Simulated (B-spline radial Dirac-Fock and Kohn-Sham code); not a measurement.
**Scattering functions of Fm⁵⁹⁺**

System: the Fm⁵⁹⁺ ion in the configuration [Kr] 4d5.

Input of the calculation (task.json; shells as n, l, electrons):

```json
{"items": [{
  "Z": 100,
  "q": 59,
  "cfg": [[1, 0, 2], [2, 0, 2], [2, 1, 6], [3, 0, 2], [3, 1, 6], [3, 2, 10], [4, 0, 2], [4, 1, 6], [4, 2, 5]],
  "A": 257,
  "rrms": 5.8852,
  "do": ["scatter"],
  "s": [0.0, 0.05, 0.06, 0.08, 0.1, 0.12, 0.15, 0.19, 0.24, 0.3, 0.38, 0.48, 0.6, 0.76, 0.95, 1.2, 1.51, 1.89, 2.38, 3.0, 3.77, 4.74, 5.97],
  "pz": [0, 0.1, 0.2, 0.3, 0.4, 0.5, 0.6, 0.8, 1.0, 1.2, 1.4, 1.6, 1.8, 2.0, 2.5, 3.0, 4.0, 5.0, 7.0, 10.0, 15.0, 20.0, 30.0, 40.0, 60.0, 100.0],
  "hv_scatter": [2000, 5000, 8047.8, 10000, 20000, 30000, 50000, 100000]
}]}
```

Launch: `python xray_run.py task.json out`

Model: Dirac-Fock orbitals of the configuration average with a finite nucleus. Program: a radial finite-basis atomic code. f₀ is the Fourier transform of the spherical electron density, S the Waller-Hartree incoherent function, and s = sin θ/λ. The electron scattering factor follows from the Mott-Bethe formula f_e = 0.023934 Å⁻¹·(Z − f₀)/s².

| s (Å⁻¹) | f₀ | S | f_e (Å) |
| --- | --- | --- | --- |
| 0 | 41.000 | 0.000 | – |
| 0.05 | 40.973 | 0.024 | 565.099 |
| 0.06 | 40.961 | 0.034 | 392.508 |
| 0.08 | 40.931 | 0.061 | 220.898 |
| 0.1 | 40.893 | 0.095 | 141.467 |
| 0.12 | 40.846 | 0.136 | 98.319 |
| 0.15 | 40.760 | 0.212 | 63.016 |
| 0.19 | 40.616 | 0.338 | 39.371 |
| 0.24 | 40.389 | 0.535 | 24.769 |
| 0.3 | 40.053 | 0.827 | 15.942 |
| 0.38 | 39.498 | 1.302 | 10.028 |
| 0.48 | 38.647 | 2.018 | 6.373 |
| 0.6 | 37.423 | 3.023 | 4.160 |
| 0.76 | 35.515 | 4.532 | 2.672 |
| 0.95 | 32.977 | 6.449 | 1.777 |
| 1.2 | 29.469 | 8.977 | 1.172 |
| 1.51 | 25.318 | 11.910 | 0.784 |
| 1.89 | 21.068 | 15.112 | 0.529 |
| 2.38 | 17.159 | 18.627 | 0.350 |
| 3 | 13.951 | 22.123 | 0.229 |
| 3.77 | 11.027 | 25.346 | 0.150 |
| 4.74 | 8.112 | 28.459 | 0.098 |
| 5.97 | 5.898 | 31.461 | 0.063 |

f₀ starts at the number of electrons, 41, and has fallen to half at s ≈ 1.96 Å⁻¹. The sum of ⟨r²⟩ over the electrons is 1.456 bohr². For an ion f_e diverges as s goes to zero, because of the net charge.
